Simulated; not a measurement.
Reaction (cleavage of the P–Sn bond): `[PH2][SnH2][SH]` + `CNC` → `CN(C)P` + `[SH][SnH3]`

Computed with an electronic-structure code on PBE0-D4/def2-TZVP structures; ΔE is electronic, products minus reactants. CCSD(T)/CBS adds triple-zeta CCSD(T) − MP2 to the extrapolated MP2 energy (def2 sets, frozen cores). DFT in def2-TZVPP. B3LYP here is the variant with VWN-RPA as its local correlation; programs differ in this. Elements past krypton have def2 core potentials. For Sn outer-core shells are correlated without core-valence functions, which leaves a few kJ/mol of doubt a bond. Each species was taken in one conformer, which may not be the lowest.

| level | ΔE (kJ/mol) | difference from CCSD(T)/CBS |
| --- | --- | --- |
| LDA (SPW92) | 50.8 | -8.7 |
| revPBE-D4 | 57.2 | -2.3 |
| BLYP-D4 | 55.5 | -4.0 |
| B97M-V | 53.4 | -6.1 |
| PBE0-D4 | 60.9 | 1.4 |
| B3LYP | 58.7 | -0.8 |
| LC-ωPBE | 51.8 | -7.7 |
| RPA@PBE/def2-TZVPP | 49.4 | -10.1 |
| MP2/def2-SVP | 54.3 | -5.2 |
| CCSD/def2-SVP | 55.2 | -4.3 |
| HF/def2-TZVPP | 49.7 | -9.8 |
| SCS-MP2/def2-TZVPP | 51.0 | -8.5 |
| CCSD(T)/def2-TZVPP | 53.7 | -5.8 |
| HF/def2-QZVPP | 49.0 | -10.5 |
| SCS-MP2/def2-QZVPP | 54.0 | -5.5 |
| HF/CBS(def2) | 48.9 | -10.6 |
| CCSD(T)/CBS | 59.5 | 0 |

Largest T1 diagnostic among the species: 0.013.

In def2-TZVPP, CCSD(T) changes the Hartree–Fock value by +4.0 kJ/mol (the triples alone add +0.5 kJ/mol) and MP2 changes it by +5.0 kJ/mol. The D4 term adds −3.5 kJ/mol with B3LYP and −1.7 kJ/mol with PBE0; it sums over pairs of atoms, weighted by their polarisabilities, and B3LYP, whose exchange is more repulsive, gets the larger term.

CCSD(T)/CBS has its own doubt, a few kJ/mol and more with outer-core shells, so smaller differences from it don't rank the levels.

Wall-clock times of runs on species here (6 to 12 atoms): revPBE-D4/def2-TZVPP single point (4 runs), 0.75 to 2.1 s each; PBE-D4/def2-TZVPP single point (4 runs), 0.9 to 2.6 s each; CCSD(T)/def2-SVP single point (4 runs), 0.8 to 3.2 s each; B97M-V/def2-TZVPP single point (4 runs), 2.5 to 9 s each; PBE0-D4/def2-TZVP relaxation (4 runs), 5.5 to 50 s each; PBE0-D4/def2-TZVP vibrational analysis (4 runs), 25 s to 1.9 min each. They ran on 2 to 4 threads of AMD EPYC 7B13 or Arm Neoverse V2 (where recorded). Some hosts were shared, and the program was a development build.
